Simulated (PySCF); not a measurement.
The aim was a calculation of C4H9O2S (SMILES O=S1(=[OH+])CCCC1), charge +1, singlet, at a GFN2-xTB geometry with HF/3-21G in PySCF.

PySCF was given this input:
```python
from pyscf import gto, scf

mol = gto.M(
    atom='''
O     1.51152948    0.46643886   -1.24309723
S     0.62912650    0.24409693   -0.15893908
O     1.27185554    0.70569780    1.20618995
C    -0.98062429    1.07394080   -0.20980790
C    -1.93264431   -0.10768255   -0.28481530
C    -1.34456367   -1.23699743    0.57124462
C     0.08377631   -1.46043585    0.11289643
H     2.18642629    1.01690896    1.19639492
H    -1.01882340    1.73861810   -1.06683965
H    -1.07813283    1.63362773    0.71664594
H    -2.03764828   -0.44275329   -1.31783511
H    -2.92128192    0.16891887    0.08009021
H    -1.35807917   -0.95174420    1.62418067
H    -1.93697440   -2.14443754    0.45965375
H     0.72363159   -1.93507359    0.84927960
H     0.15211376   -1.97965890   -0.84039368
''',
    basis='3-21g',
    charge=1,
    verbose=4,
)

mf = scf.RHF(mol)
mf.max_cycles = 200
mf.conv_tol = 1e-2
mf.kernel()
mf.analyze()
```

It wrote (shortened):

```
PySCF version 2.14.0

[INPUT] verbose = 4
[INPUT] num. atoms = 16
[INPUT] num. electrons = 64
[INPUT] charge = 1
[INPUT] spin (= nelec alpha-beta = 2S) = 0
[INPUT] symmetry False subgroup None
[INPUT] Mole.unit = angstrom
[INPUT] Symbol           X                Y                Z      unit          X                Y                Z       unit  Magmom
[...]
nuclear repulsion = 441.752568292508
number of shells = 55
number of NR pGTOs = 144
number of NR cGTOs = 85
basis = 3-21g
ecp = {}

******** <class 'pyscf.scf.hf.RHF'> ********
method = RHF
initial guess = minao
damping factor = 0
level_shift factor = 0
DIIS = <class 'pyscf.scf.diis.CDIIS'>
diis_start_cycle = 1
diis_space = 8
diis_damp = 0
SCF conv_tol = 0.01
SCF conv_tol_grad = None
SCF max_cycles = 50
direct_scf = True
direct_scf_tol = 1e-13
<class 'pyscf.scf.hf.RHF'> does not have attributes  max_cycles
Set gradient conv threshold to 0.1
Initial guess from minao.
init E= -702.140720794123
[...]
cycle= 1 E= -699.615974831367  delta_E= 2.52  |g|= 0.913  |ddm|= 3.93
[...]
cycle= 2 E= -699.766712424075  delta_E= -0.151  |g|= 0.619  |ddm|= 1.99
[...]
cycle= 3 E= -699.842331834084  delta_E= -0.0756  |g|= 0.11  |ddm|= 0.825
[...]
cycle= 4 E= -699.845022904103  delta_E= -0.00269  |g|= 0.0346  |ddm|= 0.135
[...]
Extra cycle  E= -699.84533128722  delta_E= -0.000308  |g|= 0.0218  |ddm|= 0.0569
converged SCF energy = -699.84533128722
**** SCF Summaries ****
Total Energy =                        -699.845331287220347
Nuclear Repulsion Energy =             441.752568292507817
One-electron Energy =                -1824.348248785510123
Two-electron Energy =                  682.750349205782072
Two-electron Coulomb Energy =          747.946756690202619
DFT Exchange-Correlation Energy =      -65.196407484420547
HOMO-LUMO gap [eV] =                    16.308931499215451
**** MO energy ****
[...]
 ** Mulliken pop on meta-lowdin orthogonal AOs  **
 ** Mulliken pop  **
 ** Mulliken atomic charges  **
charge of    0O =     -0.74620
charge of    1S =      1.68370
charge of    2O =     -0.61747
charge of    3C =     -0.28584
charge of    4C =     -0.17349
charge of    5C =     -0.17394
charge of    6C =     -0.28483
charge of    7H =      0.37699
charge of    8H =      0.17519
charge of    9H =      0.16903
charge of   10H =      0.12029
charge of   11H =      0.14769
charge of   12H =      0.12108
charge of   13H =      0.14753
charge of   14H =      0.17233
charge of   15H =      0.16795

WARN: System has nonzero charge 1; the dipole moment is origin-dependent.
Location of origin: [0. 0. 0.]

Dipole moment(X, Y, Z, Debye): -1.76755, -0.65720,  1.87910
```

Question: Diagnose this run.

Answer: mf.max_cycles is no attribute (max_cycle is), and conv_tol is loose. The run ends without an error, but with the wrong result: -699.84533 Eh against -699.84544 Eh for the correct input (0.071 kcal/mol). Mend: drop both lines.
```diff
 mf = scf.RHF(mol)
-mf.max_cycles = 200
-mf.conv_tol = 1e-2
 mf.kernel()
```
